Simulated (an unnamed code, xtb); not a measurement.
## Relative energy of two structures of CH3NNaSe−

Structure I is a singlet given by its coordinates and structure II is a singlet given by its coordinates. Both are isolated ions in the gas phase, relaxed with PBE0-D3(BJ)/def2-SVPD.

I (Å):

```xyz
7

C    -1.6932    0.5194   -0.3644
N    -1.4497    1.6598   -0.8913
Na    0.9408   -0.6111   -1.6947
Se   -0.5714   -0.5798    0.6976
H    -0.5064    1.9658   -0.6332
H    -2.6964    0.0994   -0.5506
H     2.1802   -0.8322   -3.2487
```

Close contacts (Å): C1–N2 1.28, C1–Se4 1.90, Na3–Se4 2.83, C1–H6 1.10, N2–H5 1.02, Na3–H7 2.00.

II (Å):

```yaml
atoms:
  - { symbol: C, position_ang: [0.5101, -0.1789, -0.7050] }
  - { symbol: N, position_ang: [-0.6353, -0.3989, -0.1372] }
  - { symbol: Na, position_ang: [-1.3619, 0.4560, 1.8731] }
  - { symbol: Se, position_ang: [1.1647, -0.8247, -2.3130] }
  - { symbol: H, position_ang: [-2.1152, 1.1251, 3.5964] }
  - { symbol: H, position_ang: [-1.1822, -1.0249, -0.7332] }
  - { symbol: H, position_ang: [1.1938, 0.4887, -0.1511] }
```

Close contacts (Å): C1–N2 1.30, C1–Se4 1.85, N2–Na3 2.30, C1–H7 1.10, N2–H6 1.02, Na3–H5 2.00.

Q: Which of the two would you expect CCSD(T)/def2-SVPD + ΔMP2/def2-TZVPPD electronic energies to favour?

A: Structure II; the calculation gives E(II) − E(I) = −6.00 kJ/mol.

How the difference moves with the method:

```
                               level               geometry  E(II) − E(I) (kJ/mol)  departure from the last row (kJ/mol)  job, with rough time for the two
               PBE0-D3(BJ)/def2-SVPD  PBE0-D3(BJ)/def2-SVPD                   −9.88                                 −3.88                optimisation, 85 s
                        HF/def2-SVPD  PBE0-D3(BJ)/def2-SVPD                  −10.52                                 −4.52           part of the CCSD(T) run
                       MP2/def2-SVPD  PBE0-D3(BJ)/def2-SVPD                  −11.72                                 −5.72           part of the CCSD(T) run
                   CCSD(T)/def2-SVPD  PBE0-D3(BJ)/def2-SVPD                  −10.60                                 −4.60                      single point
CCSD(T)/def2-SVPD + ΔMP2/def2-TZVPPD  PBE0-D3(BJ)/def2-SVPD                   −6.00                                                      single point, 67 s
```

None of the levels shown reverses the order. The largest departure from CCSD(T)/def2-SVPD + ΔMP2/def2-TZVPPD is that of MP2/def2-SVPD, 5.72 kJ/mol. Levels run at GFN2-xTB geometries aren't shown. The last row adds to CCSD(T) the change of the MP2 difference between the two basis sets, here +4.60 kJ/mol.

With harmonic frequencies from PBE0-D3(BJ)/def2-SVPD (ideal gas, rigid rotor, one conformer each, 298.15 K, 1 atm): on the last row, ΔE + ΔZPE = −5.09 kJ/mol. A mode under 50 cm⁻¹ makes harmonic enthalpies and free energies unreliable, so none is given.

The correlated steps freeze 12 core orbitals; the filled d shell of Se is correlated; the last core shell of Na is correlated, in a basis made for valence electrons. Codes used: unnamed code; the last row on 2 threads of Arm Neoverse V1 on a shared host.

Run times: inputs of 7 atoms, on 2 threads of Arm Neoverse V1. The machines were shared, and the unnamed code was a development build.
